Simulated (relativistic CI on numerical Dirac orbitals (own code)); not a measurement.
# One change at a time: Fm⁸⁶⁺

Base calculation: Dirac-Coulomb-Breit CI, orbitals from a KLI potential per configuration, model QED (radiative potential, 1s self-energy scaled to tabulated hydrogen-like ionisation energies), unscaled Slater integrals.

Configurations in the expansion (outside the closed core [Ne]): 3s2 3p2, 3s2 3p 3d, 3s 3p3, 3s2 3d2, 3p4, 3s 3p2 3d, 3p2 3d2, 3s 3p 3d2, 3p3 3d, 3s2 3d 4s, 3s2 3d 4p, 3s2 3p 4s, 3s 3p 3d 4s, 3s2 3p 4p, 3p3 4s, 3s 3p 3d 4p, 3s2 3p 4d, 3p3 4p, 3s2 3p 4f, 3s 3p2 4s, 3p2 3d 4s, 3p2 3d 4p, 3s 3p2 4p, 3s 3p2 4d, 3s 3p2 4f, 3s2 4s2, 3s2 3p 5s, 3s2 4s 4p, 3s2 3p 5p, 3s2 3p 5d, 3s2 3p 5f, 3s2 4p2, 3s2 3p 5g, 3s 3p 4s2, 3s 3p 4s 4p, 3s 3p2 5s. Levels of other configurations are missing.

Variants: (1) valence Slater integrals scaled by 0.9; (2) Breit term removed. Shifts of the energy above 3s2 3p2 3P_0, in eV, for the lowest level and the first level of each name with at least 55 % of one term (blank where a level changes its place among those of its configuration and J or its character, or is not in the variant):

```csv
Level,Base,Δ(1),Δ(2)
3s2 3p2 3P_0,0.00,0.00,0.00
3s2 3p2 3P_1,1593.20,+1.86,+16.08
3s2 3p2 1D_2,1605.45,+0.55,+17.50
3s2 3p 3d 3F°_2,1914.72,+3.38,+20.26
3s2 3p2 3P_2,3211.60,+1.96,+32.04
3s2 3p2 1S_0,3241.62,-0.72,+30.39
3s 3p3 3D°_3,3481.12,+3.93,+22.41
3s 3p3 3P°_0,3491.80,+4.00,+20.42
3s2 3p 3d 3P°_0,3583.48,-2.76,+30.23
3s 3p2 3d 5D_0,3763.61,+7.81,+19.75
3s2 3p 3d 3F°_4,3854.21,+3.43,+42.70
3s2 3p 3d 3D°_3,3898.54,-1.20,+41.98
3s2 3p 3d 1P°_1,3915.87,-2.64,+39.82
3s 3p2 3d 3G_5,4121.77,+3.80,+33.25
```

At this charge energies of transitions that change n are usually good to better than 1 %, and those within a shell (Δn = 0) to a few per cent.

Ionisation energy from the two ground configurations alone: base 14183 eV; Breit term removed 14216.8 eV. The NIST ASD value (theoretical) is 14180 eV.

LS names give the leading component of a level, which can be under half, so a name can repeat, a term be missing and a line seem to break the LS rules.

Cost: 3 timed runs behind this took 1.1 to 2.6 s of wall time each, on one thread (processor not recorded).
